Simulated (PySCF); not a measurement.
Precursor series Zn OH-N(CH3)2. Isolated molecules, 0 K electronic values unless said otherwise. One relaxed conformer stands for each flexible species; it need not be the lowest.

The numbers are results of TPSSh-D3(BJ)/def2-TZVP // BP86-D3(BJ)/def2-SVP (PySCF), not measurements. All candidates: neutral, multiplicity 1. 

- HOMO–LUMO gap: 5.96 eV
- HOMO: -7.46 eV
- LUMO: -1.51 eV

Task: Name which member has these values.
(A) [Zn(OH)2]
(B) [Zn(N(CH3)2)2]
(C) [Zn(OH)(N(CH3)2)]

Result: A, [Zn(OH)2]. The others give [Zn(N(CH3)2)2]: 4.47 eV, -5.05 eV, -0.57 eV; [Zn(OH)(N(CH3)2)]: 4.16 eV, -5.26 eV, -1.10 eV
